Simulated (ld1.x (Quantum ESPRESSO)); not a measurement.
The numbers below are computed, except where a source is named.
Hardness and transferability of assorted potentials

Generated with ld1.x 7.5 (TM, RRKJ, ultrasoft, PAW), atompaw 4.2 or ONCVPSP 4.0.1. The cutoff is in Ry: for ld1.x and atompaw files where the sum of valence levels is converged to 10 mRy in a Bessel basis, for ONCV files where the hardest occupied wave has 1 mHa per electron of residual kinetic energy. The error is the largest all-electron minus pseudo excitation energy over each file’s own four to seven test configurations (ionisations up to +4, promotions, holes and added fractions of an electron), all of which were solved. The labels leave out finer settings (local radius, basis sizes, second energies), which also bear on the numbers. Spin-polarised tests are not counted. The rows are a selection from randomly drawn settings: files with unsolved tests, undetermined cutoffs or missed reference levels are left out.

A true bound ghost makes a file unfit for plane-wave use even where its test errors are small: the radial tests pick states by their node count and pass the ghost by.

| element | potential | cutoff (Ry) | largest error (meV) | bound ghosts |
| --- | --- | --- | --- | --- |
| Cu | ultrasoft, PBE, scalar-relativistic, rc 1.10/1.10/1.25 (spd), local smoothed, core correction no, reference 3s2 3p6 3d10 4s1 4p0 | 100 | +217 | none |
| Ge | TM semilocal, LDA (PZ), scalar-relativistic, rc 1.75/2.35 (sp), local p, core correction yes, reference 4s2 4p2 | 30 | -272 | none |
| Nd | TM, LDA (PZ), scalar-relativistic, rc 2.85/3.30/3.00 (spd), local p, core correction no, reference 5d1 6s2 6p0 | 12 | +155 | s |
| Pt | TM, PBE, scalar-relativistic, rc 1.85/1.00/2.10 (spd), local d, core correction yes, reference 5p6 5d9 6s1 6p0 | 140 | -157 | p, s |
| Pb | TM semilocal, PBE, scalar-relativistic, rc 1.90/2.90/1.65 (spd), local d, core correction yes, reference 5d10 6s2 6p2 | 55 | -133 | none |
| Ra | TM, PBE, fully relativistic, rc 4.20/3.70/3.75 (spd), local smoothed, core correction yes, reference 6d0 7s1.75 7p0.25 | 10 | -70 | s, p3/2, p1/2 |

Problem. Fill in the row for F: ultrasoft, LDA (PZ), scalar-relativistic, rc 0.85/1.40 (sp), local smoothed, core correction yes, reference 2s1.5 2p5.5.

Solution. cutoff 40 Ry, largest error +70 meV, bound ghosts: none.

Timing: 7 timed runs behind this took 1.8 to 3.2 s of wall time each (median 2 s), on one thread (processor not recorded).
